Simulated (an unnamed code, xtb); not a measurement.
Two isomers of C3H6N2SSi

We compare X, `[SiH3]c1nccn1S`, a singlet, with Y, `[SiH3]c1cn(S)cn1`, a singlet. Both are isolated molecules in the gas phase, relaxed with PBE0-D3(BJ)/def2-SVP; the shapes shown needn't be the lowest conformers.

X (Å):

```yaml
atoms:
  - { symbol: C, position_ang: [-0.5751, -1.0105, 0.3129] }
  - { symbol: C, position_ang: [-2.3096, -2.0928, -0.3651] }
  - { symbol: C, position_ang: [-1.8325, -2.8079, 0.7036] }
  - { symbol: N, position_ang: [-1.5287, -0.9942, -0.5930] }
  - { symbol: N, position_ang: [-0.7218, -2.1154, 1.1299] }
  - { symbol: S, position_ang: [0.2625, -2.4989, 2.4699] }
  - { symbol: Si, position_ang: [0.7934, 0.2671, 0.4761] }
  - { symbol: H, position_ang: [2.1344, -0.3835, 0.3564] }
  - { symbol: H, position_ang: [0.7246, 0.9603, 1.7969] }
  - { symbol: H, position_ang: [0.6061, 1.2468, -0.6275] }
  - { symbol: H, position_ang: [-3.1802, -2.3150, -0.9814] }
  - { symbol: H, position_ang: [-2.1616, -3.7185, 1.1976] }
  - { symbol: H, position_ang: [1.1663, -3.2624, 1.8062] }
```

Y (Å):

```xyz
13

C     0.0525   -1.1159    0.5973
C    -1.0573   -1.6123    1.2413
C    -0.8078   -2.5706   -0.7334
N    -1.6080   -2.5392    0.3833
N     0.1834   -1.7352   -0.6364
S    -2.9768   -3.5165    0.6757
Si    1.2660    0.1762    1.1830
H     2.6465   -0.3861    1.2717
H     0.8406    0.6391    2.5403
H     1.2890    1.3473    0.2565
H    -1.5032   -1.4037    2.2109
H    -3.9041   -2.6623    0.1760
H    -1.0288   -3.2382   -1.5672
```

Runs give these differences E(Y) − E(X): GFN2-xTB +1.97 kcal/mol; HF/STO-3G +0.19 kcal/mol (at GFN2-xTB geometries); r2SCAN-D4/def2-SVP +0.39 kcal/mol (at GFN2-xTB geometries).

Task: Estimate E(Y) − E(X) at the level CCSD(T)/def2-SVP + ΔMP2/def2-TZVPP.

Result: Too close to call at this level: CCSD(T)/def2-SVP + ΔMP2/def2-TZVPP gives E(Y) − E(X) = −0.15 kcal/mol.

Level by level:

```
                             level              geometry  E(Y) − E(X) (kcal/mol)  departure from the last row (kcal/mol)  job, with rough time for the two
                          GFN2-xTB              GFN2-xTB                     +1.97                                   +2.12                      optimisation
                         HF/STO-3G              GFN2-xTB                     +0.19                                   +0.34              single point, 0.56 s
                r2SCAN-D4/def2-SVP              GFN2-xTB                     +0.39                                   +0.54               single point, 7.5 s
              PBE0-D3(BJ)/def2-SVP  PBE0-D3(BJ)/def2-SVP                     +0.47                                   +0.62                optimisation, 61 s
                       HF/def2-SVP  PBE0-D3(BJ)/def2-SVP                     −1.81                                   −1.66           part of the CCSD(T) run
                      MP2/def2-SVP  PBE0-D3(BJ)/def2-SVP                     −0.06                                   +0.08           part of the CCSD(T) run
                  CCSD(T)/def2-SVP  PBE0-D3(BJ)/def2-SVP                     −0.36                                   −0.21                      single point
CCSD(T)/def2-SVP + ΔMP2/def2-TZVPP  PBE0-D3(BJ)/def2-SVP                     −0.15                                                     single point, 1.8 min
```

As drawn, both hold the same kinds of bond in the same numbers.

The largest departure from CCSD(T)/def2-SVP + ΔMP2/def2-TZVPP is that of GFN2-xTB, 2.12 kcal/mol. The last row adds to CCSD(T) the change of the MP2 difference between the two basis sets, here +0.21 kcal/mol.

With thermal terms from frequencies at re-optimised GFN2-xTB minima (ideal gas, soft modes damped towards free rotors, one conformer each, 298.15 K, 1 atm): the zero-point term adds −0.17 kcal/mol; ΔH is −0.21 and ΔG −0.52 kcal/mol.

The correlated steps freeze 15 core orbitals. Programs: unnamed code, xtb 6.7.1; the last row on 2 threads of Arm Neoverse V2 on a shared host.
